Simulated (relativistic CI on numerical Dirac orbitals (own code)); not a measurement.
Magnetism of Pa4+, 5f, in a crystal field

Calculated by Dirac-Coulomb-Breit CI, KLI orbitals optimised for each configuration, model QED (radiative potential, 1s self-energy scaled to tabulated hydrogen-like ionisation energies), valence Slater integrals scaled by 0.8, one configuration in a parametric crystal field (own radial code).

Field parameters in Wybourne normalisation; cubic f-shell fields have B⁴₄ = √(5/14) B⁴₀ and B⁶₄ = −√(7/2) B⁶₀. The field is a parameter set, without covalency.

S is read from ⟨S²⟩ = S(S + 1).

Powder χT (cm³ K mol⁻¹) by Van Vleck's formula, with temperature-independent terms:

| Field | 2 K | 5 K | 10 K | 20 K | 50 K | 100 K | 200 K | 300 K |
| --- | --- | --- | --- | --- | --- | --- | --- | --- |
| D3d, B20 = 850, B40 = 3530, B43 = 4250, B60 = 2580, B63 = 310, B66 = 750 cm⁻¹ | 0.27 | 0.282 | 0.303 | 0.345 | 0.439 | 0.498 | 0.542 | 0.575 |
| D3h, B20 = 1140, B40 = -460, B60 = -2350, B66 = 190 cm⁻¹ | 0.567 | 0.57 | 0.573 | 0.58 | 0.602 | 0.637 | 0.7 | 0.742 |
| D4h, B20 = 3730, B40 = -180, B44 = 4900, B60 = 850, B64 = 2160 cm⁻¹ | 0.406 | 0.407 | 0.408 | 0.411 | 0.419 | 0.432 | 0.458 | 0.485 |
| Oh, B40 = 1160, B60 = 2440 cm⁻¹ | 0.218 | 0.224 | 0.233 | 0.252 | 0.309 | 0.405 | 0.557 | 0.635 |
| Oh, B40 = -4190, B60 = 430 cm⁻¹ | 0.476 | 0.477 | 0.479 | 0.483 | 0.495 | 0.516 | 0.556 | 0.596 |
| Oh, B40 = -3160, B60 = 1180 cm⁻¹ | 0.498 | 0.5 | 0.503 | 0.509 | 0.526 | 0.554 | 0.609 | 0.655 |

Task: For D3h, B20 = 1140, B40 = -460, B60 = -2350, B66 = 190 cm⁻¹: what effective moment follows at 300 K?

Result: μ_eff = √(8χT) = 2.44 μB. The LS value g√(J(J + 1)) of the free ion's 2F°_5/2 level is 2.54 μB.
